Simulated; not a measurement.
The polonium ion Po4+, 80 electrons, occupied as [Hg] (the NIST ground configuration). All-electron calculation, scalar-relativistic Kohn-Sham, PBE, spin-unpolarised, spherical densities, finite nucleus; Fermi nuclear charge, rms radius 5.5628 fm. Program: a radial shooting solver on a logarithmic mesh with Libxc functionals.

Unscreened Slater integrals over Kohn-Sham orbitals (hartree).

integral,value
"F0(6s,6s)",0.47719
"F0(6s,5d)",0.55858
"G2(6s,5d)",0.11450
"F0(6s,5p)",0.58071
"G1(6s,5p)",0.049329
"F0(6s,5s)",0.59047
"G0(6s,5s)",0.028789
"F0(5d,5d)",0.77962
"F2(5d,5d)",0.41154
"F4(5d,5d)",0.27686
"F0(5d,5p)",0.85979
"F2(5d,5p)",0.44082
"G1(5d,5p)",0.54135
"G3(5d,5p)",0.33858
"F0(5d,5s)",0.89572
"G2(5d,5s)",0.36792
"F0(5p,5p)",0.97721
"F2(5p,5p)",0.52796
"F0(5p,5s)",1.0354
"G1(5p,5s)",0.69064
"F0(5s,5s)",1.1095

The run behind this took 0.2 s on one thread (processor not recorded).
